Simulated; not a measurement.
Reactions of C3H9NSi, SMILES `C=C([SiH3])NC`.

Computed with an electronic-structure code on PBE0-D4/def2-TZVP structures; ΔE is electronic, products minus reactants. CBS: MP2 limit from def2 TZ/QZ plus the TZ coupled-cluster correction, frozen cores. This one scheme is used for every species. For Br, Se, V outer-core shells are correlated without core-valence functions, which leaves a few kJ/mol of doubt a bond. Scalar relativity is left out up to krypton. Each species was taken in one conformer, which may not be the lowest.

Question: Order these by ΔE at CCSD(T)/CBS, lowest first. (Best estimate.)
A. `C=C([SiH3])NC` + `NC(O)(O)F` → `OC(O)(F)N[SiH3]` + `C=CNC`
B. `C=C([SiH3])NC` + H₂O → `C=C(O)NC` + SiH₄
C. `C=C([SiH3])NC` + `BC=C` → `B/C=C/[SiH3]` + `C=CNC`
D. `C=C([SiH3])NC` + `ClB[SeH]` → `[SiH3][Se]BCl` + `C=CNC`
E. `C=C([SiH3])NC` + `O[SiH](O)Br` → `O[SiH](Br)O[SiH3]` + `C=CNC`
F. `C=C([SiH3])NC` + `N[SiH2][SiH3]` → `N[SiH2][SiH2][SiH3]` + `C=CNC`
G. `C=C([SiH3])NC` + `[O]=[V]([OH])([OH])[F]` → `C[O][V](=[O])([OH])[F]` + `C=C(N)[SiH3]`

Answer: E (-111.4 kJ/mol), D (-65.1 kJ/mol), A (-48.1 kJ/mol), F (-15.0 kJ/mol), C (-2.2 kJ/mol), G (+6.8 kJ/mol), B (+35.1 kJ/mol).

Largest T1 diagnostic: 0.032, for `[O]=[V]([OH])([OH])[F]`, so its coupled-cluster energy is less sure.

Wall times of runs on species here: PBE0-D4/def2-TZVP vibrational analysis (13 runs), 0.8 s to 3.7 min each. They ran on 2 to 4 threads of various AMD EPYC and Arm Neoverse processors (where recorded), plus one NVIDIA H100 GPU for one of the runs. Some shared hosts and GPUs; development build.
